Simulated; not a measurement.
Results of a calculation; reference values are marked as such.
At IV, 82 electrons, occupied as [Hg] 6p2. Code: a radial shooting solver on a logarithmic mesh with Libxc functionals. Model: Dirac Kohn-Sham, PW91, spin-unpolarised, spherical densities, point nucleus; open shells fill j = l - 1/2 first.

Normalised radial functions P(r) = r R(r) (large component), r in bohr:

r,5p1/2,5p3/2,6s1/2
0.00111,0.0170,0.0025,0.0482
0.00178,0.0273,0.0059,0.0650
0.002854,0.0452,0.0139,0.0837
0.004575,0.0767,0.0317,0.0992
0.007334,0.1305,0.0687,0.1001
0.01176,0.2141,0.1382,0.0675
0.01885,0.3152,0.2436,-0.0145
0.03022,0.3585,0.3370,-0.1226
0.04884,0.1754,0.2605,-0.1419
0.0783,-0.2835,-0.1339,0.0504
0.1255,-0.4759,-0.4781,0.2205
0.2013,0.2678,0.0542,-0.0896
0.3226,0.6697,0.6936,-0.2739
0.5173,-0.6119,-0.2961,0.3357
0.8293,-1.2814,-1.2443,0.2236
1.329,-0.5164,-0.6579,-0.7158
2.131,-0.0537,-0.0947,-0.7416
3.417,-0.0009,-0.0026,-0.1967
5.522,0.0000,0.0000,-0.0100
8.853,0.0000,0.0000,0.0000

5p1/2: eigenvalue -167.82 eV, 3 radial nodes at r = 0.0597, 0.177, 0.430 bohr, <r> = 0.834 bohr, 90 % of the charge inside 1.20 bohr. 5p3/2: eigenvalue -137.93 eV, 3 radial nodes at r = 0.0688, 0.196, 0.471 bohr, <r> = 0.920 bohr, 90 % of the charge inside 1.32 bohr. 6s1/2: eigenvalue -46.551 eV, 5 radial nodes at r = 0.0176, 0.0715, 0.184, 0.411, 0.929 bohr, <r> = 1.86 bohr, 90 % of the charge inside 2.64 bohr.

The run behind this needed 0.3 s (wall time) on one thread (processor not recorded).
